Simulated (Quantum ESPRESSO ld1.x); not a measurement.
All-electron atom: Am65+ in [Ar] 3d10 4s2.

Method: scalar-relativistic Kohn-Sham, LDA (Slater exchange, VWN5 correlation), spin-polarised, spherical densities, point nucleus; computed with ld1.x of Quantum ESPRESSO 7.5.

Energy parts (eV):
| part | energy |
|---|---|
| total | -724430.0 |
| kinetic | 883462.9 |
| electron-nucleus | -1708631.0 |
| Hartree | 109488.3 |
| exchange-correlation | -8750.2 |

Orbitals (lengths in bohr, moments of r in powers of bohr; r(90%) holds 90 % of the orbital's charge):
orbital  occ.  eigenvalue (eV)  r(90%)       <r^4>      <r^2>      <r>
1s          2          -129759  0.0242   1.641e-07  0.0002383  0.01299
2s          2         -27881.2  0.0851  0.00002192   0.003531  0.05443
2p          6         -23621.1  0.0838  0.00002058   0.003212  0.05118
3s          2         -9956.22   0.203   0.0007158    0.02190   0.1383
3p          6         -8767.39   0.212   0.0008476    0.02346   0.1423
3d         10         -7840.33   0.198   0.0006274    0.01925   0.1288
4s          2         -4951.39   0.384    0.009556    0.08313   0.2717

The highest occupied level is 4s at -4951.4 eV. The density falls to 0.001 e/bohr^3 at r = 0.67 bohr. For comparison, the ionisation energy in NIST's Atomic Spectra Database is 4960 eV (theoretical). In exact Kohn-Sham theory the highest level is minus the ionisation energy; the functional's error, spin-orbit coupling or QED terms that a run lacks, the filling of open shells and the uncertainty of a tabulated value can all part the two. Summed over all electrons, <r^2> = 0.5701 bohr^2, which gives a Langevin (diamagnetic) susceptibility term of -0.452 x 10^-6 cm^3/mol.

Beside tabulated values, note that scalar-relativistic runs lack spin-orbit coupling.

The calculation behind this took 0.93 s of wall time on one thread (processor not recorded).
